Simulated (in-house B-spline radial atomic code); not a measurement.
## The polonium ion Po⁺: [Xe] 4f14 (5d3/2)3 (5d5/2)6 6s2 6p4 (with a hole in an inner shell)

All numbers are computed (Dirac-Kohn-Sham PBE, spherical fractional occupations; Fermi nucleus of rms radius 5.5628 fm) with a B-spline radial code for spherical atoms, not measured.

Z_r = [3n² - l(l+1)]/(2<r>); Z_e = n√(-2ε); the last column is Slater's effective charge. Values are occupation-weighted means over j. An effective charge above Z reflects the relativistic contraction of the inner shells.

```json
{"shell": "1s", "electrons": "2", "ε (eV)": "-93050", "<r> (bohr)": "0.01554", "Z_r": "96.51", "Z_e": "82.70", "Slater": "83.70"}
{"shell": "2s", "electrons": "2", "ε (eV)": "-16793", "<r> (bohr)": "0.06468", "Z_r": "92.76", "Z_e": "70.26", "Slater": "79.85"}
{"shell": "2p", "electrons": "6", "ε (eV)": "-14513", "<r> (bohr)": "0.05903", "Z_r": "84.71", "Z_e": "65.32", "Slater": "79.85"}
{"shell": "3s", "electrons": "2", "ε (eV)": "-4086.8", "<r> (bohr)": "0.1681", "Z_r": "80.29", "Z_e": "51.99", "Slater": "72.75"}
{"shell": "3p", "electrons": "6", "ε (eV)": "-3426.5", "<r> (bohr)": "0.1698", "Z_r": "73.61", "Z_e": "47.61", "Slater": "72.75"}
{"shell": "3d", "electrons": "10", "ε (eV)": "-2691.9", "<r> (bohr)": "0.1551", "Z_r": "67.69", "Z_e": "42.20", "Slater": "62.85"}
{"shell": "4s", "electrons": "2", "ε (eV)": "-962.06", "<r> (bohr)": "0.37", "Z_r": "64.87", "Z_e": "33.64", "Slater": "56.25"}
{"shell": "4p", "electrons": "6", "ε (eV)": "-742.66", "<r> (bohr)": "0.3936", "Z_r": "58.44", "Z_e": "29.55", "Slater": "56.25"}
{"shell": "4d", "electrons": "10", "ε (eV)": "-472.92", "<r> (bohr)": "0.4144", "Z_r": "50.67", "Z_e": "23.58", "Slater": "44.85"}
{"shell": "4f", "electrons": "14", "ε (eV)": "-187.76", "<r> (bohr)": "0.4292", "Z_r": "41.93", "Z_e": "14.86", "Slater": "33.45"}
{"shell": "5s", "electrons": "2", "ε (eV)": "-185.87", "<r> (bohr)": "0.8081", "Z_r": "46.41", "Z_e": "18.48", "Slater": "26.35"}
{"shell": "5p", "electrons": "6", "ε (eV)": "-122.25", "<r> (bohr)": "0.9127", "Z_r": "39.99", "Z_e": "14.99", "Slater": "26.35"}
{"shell": "5d", "electrons": "9", "ε (eV)": "-46.18", "<r> (bohr)": "1.155", "Z_r": "29.87", "Z_e": "9.21", "Slater": "13.20"}
{"shell": "6s", "electrons": "2", "ε (eV)": "-27.052", "<r> (bohr)": "1.963", "Z_r": "27.51", "Z_e": "8.46", "Slater": "7.80"}
{"shell": "6p", "electrons": "4", "ε (eV)": "-14.502", "<r> (bohr)": "2.504", "Z_r": "21.16", "Z_e": "6.19", "Slater": "7.80"}
```

The least bound orbital is 6p3/2 at -13.44 eV, and it is also the most diffuse (<r> = 2.6 bohr). The part-filled 5d shell lies below the filled 6s shell in orbital energy.

For the 1s electron the small component carries 10.3 % of the norm, the zero-frequency Breit interaction raises the level by 373.1 eV, self-energy by 244.7 eV, and vacuum polarisation lowers it by 53.84 eV.

Timing: the calculation behind this took 1.4 s on one thread (processor not recorded).
